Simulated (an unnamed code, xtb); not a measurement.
One start relaxed at several levels (xtb for GFN2-xTB, else the unnamed code in def2-TZVP; the unnamed code runs restricted): C2H7ClSi (intended: SMILES C[C@@H]([SiH3])Cl), flat 2D drawing with 0.05 A of noise.

```xyz
11

C      0.3002     0.8013    -0.8965
C     -0.8715     0.1045     0.2682
Si     0.3278    -0.9341     0.7825
Cl    -2.1573     1.3444    -0.1880
H      1.2174     0.1406    -0.6781
H     -0.5610     1.6024    -1.2149
H      1.0128     1.2704    -1.6822
H     -1.6475    -0.2838     0.8786
H      1.4507    -0.5158    -0.1665
H     -0.4861    -1.5964     1.7626
H      1.4143    -1.9336     1.1343
```
Charge 0, spin multiplicity 1.

Bonds are judged by distance (1.2 times the sum of covalent radii, 1.32 for bridging hydrogen, 1.5 where pieces are held stiffly; atoms across a flat four-ring of two O, N, S or halogen bridges, and doubly bridged s-block atoms, are not joined).

| level | first stationary point | lowering from it (kcal/mol) | final structure | point group | C–C bonds (Å) | C–Cl bonds (Å) | C–Si bonds (Å) | lowest mode (cm⁻¹) | rough cost (core-s, shared machine) |
|---|---|---|---|---|---|---|---|---|---|
| GFN2-xTB | minimum | 0.0 | same bonds | C1 | 1.515 | 1.801 | 1.915 | 127 | - |
| PBE | minimum | 0.0 | same bonds | C1 | 1.522 | 1.824 | 1.903 | 149 | 400 |
| PBE0 | minimum | 0.0 | same bonds | C1 | 1.514 | 1.803 | 1.891 | 153 | 700 |
